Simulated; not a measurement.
CH6B2GeO, SMILES `[GeH3][CH]1BOB1`, relaxed with RKS PBE0-D4/def2-TZVP from a PBE-D4/def2-SVP geometry. The force threshold is 0.005 eV/Å; the program also tests the step.

The species carries charge 0 and has multiplicity 1.

Start:

```xyz
11

Ge    0.295   -1.314   -0.863
C    -0.352    0.487   -0.364
B     0.692    1.251    0.536
O     0.273    0.796    1.803
B    -0.920    0.515    1.105
H     1.279   -1.194   -2.058
H    -0.911   -2.195   -1.284
H     1.018   -1.957    0.348
H    -0.863    0.930   -1.239
H     1.503    2.142    0.387
H    -2.014    0.538    1.629
```

```csv
step,energy (eV),largest force (eV/Å),largest move (Å)
1,-61043.1512,0.834,0.000
2,-61043.1835,0.324,0.028
3,-61043.1862,0.084,0.014
4,-61043.1870,0.048,0.017
5,-61043.1873,0.017,0.004
6,-61043.1873,0.011,0.001
7,-61043.1873,0.003,0.005
```

End:

```xyz
11

Ge    0.291   -1.300   -0.857
C    -0.346    0.484   -0.354
B     0.690    1.252    0.532
O     0.254    0.827    1.788
B    -0.920    0.516    1.101
H     1.266   -1.183   -2.042
H    -0.904   -2.174   -1.275
H     1.009   -1.945    0.339
H    -0.850    0.922   -1.214
H     1.511    2.102    0.370
H    -1.999    0.499    1.611
```

Run time 17 s (4 threads of a server CPU on a shared host); peak host memory 0.62 GiB.

Hardware for the timed runs behind this: 4 threads of Intel Xeon 6975P-C. The machines were shared, and the program was a development build.
